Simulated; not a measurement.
Species: neutral bromine. Configuration: [Ar] 3d10 4s2 4p3 4f2 (not the ground configuration). Calculated with a radial shooting solver on a logarithmic mesh with Libxc functionals: Dirac Kohn-Sham, BLYP, spin-unpolarised, spherical densities, point nucleus; open shells fill j = l - 1/2 first.

Radial electron density D(r) = 4 pi r^2 rho(r):

r (bohr),D(r) (e/bohr)
0.005202,7.993
0.007164,12.94
0.009866,19.89
0.01359,28.52
0.01871,37.20
0.02577,42.90
0.03548,42.76
0.04887,37.99
0.06784,36.08
0.09342,43.39
0.1286,51.41
0.1772,44.74
0.244,30.38
0.336,30.07
0.4627,34.93
0.6372,24.86
0.8846,10.38
1.218,5.071
1.678,3.582
2.31,1.618
3.181,0.3526
4.381,0.07093
6.033,0.1189
8.309,0.2228
11.53,0.1811
15.88,0.06556
21.87,0.009869
30.12,0.0005356

D(r) has 4 maxima, at r = 0.0300, 0.134, 0.448, 9.00 bohr, and minima at 0.0626, 0.286, 4.71 bohr, inside which lie 2.09, 11.05, 33.06 electrons.

Run time: the run behind this took 0.17 s of wall time on one thread (processor not recorded).
